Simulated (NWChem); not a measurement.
```tsv
	SMILES	formula	geometry optimised at
A	O[Si](O)(F)F	SiH2O2F2	PBE0/def2-SVP
B	F/C=C(\[SiH3])C	C3H7FSi	PBE0/def2-SVP
C	NC=C=C[SiH3]	C3H7NSi	PBE0/def2-SVP
D	CC(C)(C)C	C5H12	PBE0/def2-SVP
```

Problem. Rank by dipole moment, lowest first, as NWChem gives it at B3LYP/6-31G*. Flexible species stand in one conformer each, which need not be the lowest.

Solution. D (0.00 D), A (0.38 D), B (1.66 D), C (2.31 D)
